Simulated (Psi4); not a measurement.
CH₂F, charge +1, singlet, geometry from GFN2-xTB (a state made from the parent by changing its charge); MP2/aug-cc-pVDZ (Psi4).

The Psi4 input:
```
memory 2 GB

molecule {
1 1
  C    -0.58595132    0.05091825   -0.00330307
  F     0.63592722   -0.05526108    0.00358479
  H    -1.18862385   -0.87973611   -0.00226358
  H    -1.01901322    1.07157633   -0.01018111
}

set basis aug-cc-pvdz
set freeze_core true
set mp2_type conv
set scf_type pk
set puream true
set d_convergence 1e-8

energy('mp2')
print_variables()
```

Output, abridged:

```
   => Loading Basis Set <=

    Name: AUG-CC-PVDZ
    Role: ORBITAL
    Keyword: BASIS

         ---------------------------------------------------------
                                   SCF
               by Justin Turney, Rob Parrish, Andy Simmonett
                          and Daniel G. A. Smith
                              RHF Reference
         ---------------------------------------------------------

  ==> Geometry <==

    Molecular point group: c1
    Full point group: C1

    Geometry (in Angstrom), charge = 1, multiplicity = 1:

       Center              X                  Y                   Z               Mass
    ------------   -----------------  -----------------  -----------------  -----------------
         C           -0.671539856655     0.058355432025     0.000000000127    12.000000000000
         F            0.550358003017    -0.047824979433     0.000000000127    18.998403162730
         H           -1.274198645441    -0.872308406878     0.000000000127     1.007825032230
         H           -1.104631874354     1.079023907652    -0.000000004031     1.007825032230

  Running in c1 symmetry.

  Rotational constants: A =      8.71990  B =      1.19359  C =      1.04988 [cm^-1]
  Rotational constants: A = 261416.16134  B =  35782.84791  C =  31474.58252 [MHz]
  Nuclear repulsion =   34.053232932284558

  Charge       = 1
  Multiplicity = 1
  Electrons    = 16
  Nalpha       = 8
  Nbeta        = 8

  ==> Algorithm <==

  SCF Algorithm Type is PK.
  DIIS enabled.
  MOM disabled.
  Fractional occupation disabled.
  Guess Type is SAD.
  Energy threshold   = 1.00e-08
  Density threshold  = 1.00e-08
  Integral threshold = 1.00e-12

  ==> Primary Basis <==

  Basis Set: AUG-CC-PVDZ
    Blend: AUG-CC-PVDZ
    Number of shells: 28
    Number of basis functions: 64
    Number of Cartesian functions: 68
    Spherical Harmonics?: true
    Max angular momentum: 2

  ==> Integral Setup <==

  Using in-core PK algorithm.
   Calculation information:
      Number of atoms:                   4
      Number of AO shells:              28
      Number of primitives:             64
      Number of atomic orbitals:        68
      Number of basis functions:        64

      Integral cutoff                 1.00e-12
      Number of threads:                 1

  Performing in-core PK
  Using 4328480 doubles for integral storage.
  We computed 82621 shell quartets total.
  Whereas there are 82621 unique shell quartets.

  ==> DiskJK: Disk-Based J/K Matrices <==

    J tasked:                  Yes
    K tasked:                  Yes
    wK tasked:                  No
    Schwarz Cutoff:          1E-12

  Minimum eigenvalue in the overlap matrix is 9.0250482711E-04.
  Reciprocal condition number of the overlap matrix is 1.3357644262E-04.
    Using symmetric orthogonalization.

  ==> Pre-Iterations <==

  SCF Guess: Superposition of Atomic Densities via on-the-fly atomic UHF (no occupation information).

   -------------------------
    Irrep   Nso     Nmo
   -------------------------
     A         64      64
   -------------------------
    Total      64      64
   -------------------------

  ==> Iterations <==

                        Total Energy        Delta E     RMS |[F,P]|

   @RHF iter SAD:  -137.92541908478921   -1.37925e+02   0.00000e+00
   @RHF iter   1:  -138.05719154917873   -1.31772e-01   4.58616e-03 ADIIS/DIIS
   @RHF iter   2:  -138.10548708414194   -4.82955e-02   1.59704e-03 ADIIS/DIIS
   @RHF iter   3:  -138.10973030464041   -4.24322e-03   5.73525e-04 ADIIS/DIIS
   @RHF iter   4:  -138.11024811458500   -5.17810e-04   1.48056e-04 ADIIS/DIIS
   @RHF iter   5:  -138.11031182003126   -6.37054e-05   4.29869e-05 DIIS
   @RHF iter   6:  -138.11032209512237   -1.02751e-05   1.05013e-05 DIIS
   @RHF iter   7:  -138.11032275211824   -6.56996e-07   1.29982e-06 DIIS
   @RHF iter   8:  -138.11032275919035   -7.07212e-09   1.49488e-07 DIIS
   @RHF iter   9:  -138.11032275927013   -7.97797e-11   2.60212e-08 DIIS
   @RHF iter  10:  -138.11032275927249   -2.35900e-12   3.95255e-09 DIIS
  Energy and wave function converged.

  ==> Post-Iterations <==

    Orbital Energies [Eh]
    ---------------------

    Doubly Occupied:

[...]
    Virtual:

[...]
    Final Occupation by Irrep:
              A
    DOCC [     8 ]
    NA   [     8 ]
    NB   [     8 ]

  @RHF Final Energy:  -138.11032275927249

   => Energetics <=

    Nuclear Repulsion Energy =             34.0532329322845584
    One-Electron Energy =                -252.2969917608357093
    Two-Electron Energy =                  80.1334360692786731
    Total Energy =                       -138.1103227592724920

Computation Completed

Properties will be evaluated at   0.000000,   0.000000,   0.000000 [a0]

Properties computed using the SCF density matrix

 Multipole Moments:

 ------------------------------------------------------------------------------------
     Multipole            Electronic (a.u.)      Nuclear  (a.u.)        Total (a.u.)
 ------------------------------------------------------------------------------------

 L = 1.  Multiply by 2.5417464519 to convert [e a0] to [Debye]
 Dipole X            :          1.1634416           -2.7492636           -1.5858220
 Dipole Y            :         -0.1011007            0.2389054            0.1378047
 Dipole Z            :          0.0000000           -0.0000000           -0.0000000
 Magnitude           :                                                    1.5917982

 ------------------------------------------------------------------------------------

 MINTS: Wrapper to libmints.
   by Justin Turney

   Calculation information:
      Number of threads:                 1
      Number of atoms:                   4
      Number of AO shells:              28
      Number of SO shells:              28
      Number of primitives:             64
      Number of atomic orbitals:        68
      Number of basis functions:        64

      Number of irreps:                  1
[...]
  DIE_IF_NOT_CONVERGED          => (empty)
[...]
  FREEZE_CORE_POLICY            => (empty)
  FROZEN_DOCC                   => (empty)
  FROZEN_UOCC                   => (empty)
  INTEGRAL_PACKAGE              => (empty)
  IP_POLES                      => (empty)
  LEVEL_SHIFT                   => (empty)
  LITERAL_CFOUR                 => (empty)
  LS_THC_BASIS_TOLERANCE        => (empty)
  LS_THC_DF                     => (empty)
  LS_THC_PRUNING_SCHEME         => (empty)
  LS_THC_RADIAL_POINTS          => (empty)
  LS_THC_SPHERICAL_POINTS       => (empty)
  LS_THC_S_EPSILON              => (empty)
  LS_THC_WEIGHTS_TOLERANCE      => (empty)
  MAT_NUM_COLUMN_PRINT          => (empty)
  MAX_MOGRAD_CONVERGENCE        => (empty)
  MAX_RADIAL_MOMENT             => (empty)
  MBIS_D_CONVERGENCE            => (empty)
  MBIS_MAXITER                  => (empty)
  MBIS_PRUNING_SCHEME           => (empty)
  MBIS_RADIAL_POINTS            => (empty)
  MBIS_SPHERICAL_POINTS         => (empty)
  MOGRAD_DAMPING                => (empty)
  MOLDEN_WITH_VIRTUAL           => (empty)
  MO_MAXITER                    => (empty)
  MO_READ                       => (empty)
  MO_STEP_MAX                   => (empty)
  MO_WRITE                      => (empty)
  MP2_OS_SCALE                  => (empty)
  MP2_SOS_SCALE                 => (empty)
  MP2_SOS_SCALE2                => (empty)
  MP2_SS_SCALE                  => (empty)
  MP2_TYPE                      => CONV            !
  MP_TYPE                       => (empty)
  NAT_ORBS                      => (empty)
  NUM_FROZEN_DOCC               => (empty)
  NUM_FROZEN_UOCC               => (empty)
  NUM_GPUS                      => (empty)
  OCC_ORBS_PRINT                => (empty)
  OEPROP                        => (empty)
  OPT_METHOD                    => (empty)
  ORBITAL_OPTIMIZER_PACKAGE     => (empty)
  ORB_OPT                       => FALSE           !
  ORB_RESP_SOLVER               => (empty)
  ORTH_TYPE                     => (empty)
  OS_SCALE                      => (empty)
  PARENT_SYMMETRY               => (empty)
  PCG_BETA_TYPE                 => (empty)
  PCG_CONVERGENCE               => (empty)
  PCG_MAXITER                   => (empty)
  PCM                           => (empty)
  PE                            => (empty)
  PRINT                         => (empty)
  PRINT_NOONS                   => (empty)
  PROPERTIES                    => (empty)
  PROPERTIES_ORIGIN             => (empty)
  PUREAM                        => TRUE            !
  QC_MODULE                     => (empty)
  RAS1                          => (empty)
  RAS2                          => (empty)
  RAS3                          => (empty)
  RAS4                          => (empty)
  RELATIVISTIC                  => (empty)
  RELAXED                       => (empty)
  REMP_A                        => (empty)
  RESTRICTED_DOCC               => (empty)
  RESTRICTED_UOCC               => (empty)
  RMS_MOGRAD_CONVERGENCE        => (empty)
  R_CONVERGENCE                 => (empty)
  SCF_TYPE                      => PK              !
  SCREENING                     => (empty)
  SCS_TYPE                      => (empty)
  SOCC                          => (empty)
  SOS_TYPE                      => (empty)
  SPIN_SCALE_TYPE               => NONE            !
  SS_SCALE                      => (empty)
  SYMMETRIZE                    => (empty)
  TPDM_ABCD_TYPE                => (empty)
  WFN                           => (empty)
  WFN_TYPE                      => OMP2            !
  WRITER_FILE_LABEL             => (empty)
  ZORA_BASIS_TOLERANCE          => (empty)
  ZORA_NR_DEBUG                 => (empty)
  ZORA_PRUNING_SCHEME           => (empty)
  ZORA_RADIAL_POINTS            => (empty)
  ZORA_SPHERICAL_POINTS         => (empty)

 ==============================================================================
 ==============================================================================
 ==============================================================================

                             MP2
                    Program Written by Ugur Bozkaya,
              Additional Contributions by J. P. Misiewicz

 ==============================================================================
 ==============================================================================
 ==============================================================================

	MO spaces per irreps...

	IRREP   FC    OCC   VIR  FV
	==============================
	   A     2     6    56    0
	==============================

	Cost of iabc is      8 MB
	Cost of abcd is     72 MB
	Switching to the incore algorithm for iabc..
	Switching to the incore algorithm for abcd..

	Computing MP2 energy using SCF MOs (Canonical MP2)...
	==============================================================================
	Nuclear Repulsion Energy (a.u.)    :    34.05323293228456
	SCF Energy (a.u.)                  :  -138.11032275927249
	REF Energy (a.u.)                  :  -138.11032275927249
	Alpha-Alpha Contribution (a.u.)    :    -0.03869906509409
	Alpha-Beta Contribution (a.u.)     :    -0.23796611677149
	Beta-Beta Contribution (a.u.)      :    -0.03869906509409
	Scaled_SS Correlation Energy (a.u.):    -0.02579937672940
	Scaled_OS Correlation Energy (a.u.):    -0.28555934012579
	SCS-MP2 Total Energy (a.u.)        :  -138.42168147612770
	SOS-MP2 Total Energy (a.u.)        :  -138.39588209939828
	SCSN-MP2 Total Energy (a.u.)       :  -138.24654346840373
	SCS-MP2-VDW Total Energy (a.u.)    :  -138.45361845383408
	SOS-PI-MP2 Total Energy (a.u.)     :  -138.44347532275259
	MP2 Correlation Energy (a.u.)      :    -0.31536424695968
	MP2 Total Energy (a.u.)            :  -138.42568700623218
	==============================================================================

  Variable Map:
  ----------------------------------------------------------------------------
[...]
  Array Variable Map:
  ----------------------------------------------------------------------------
[...]
[...]
```
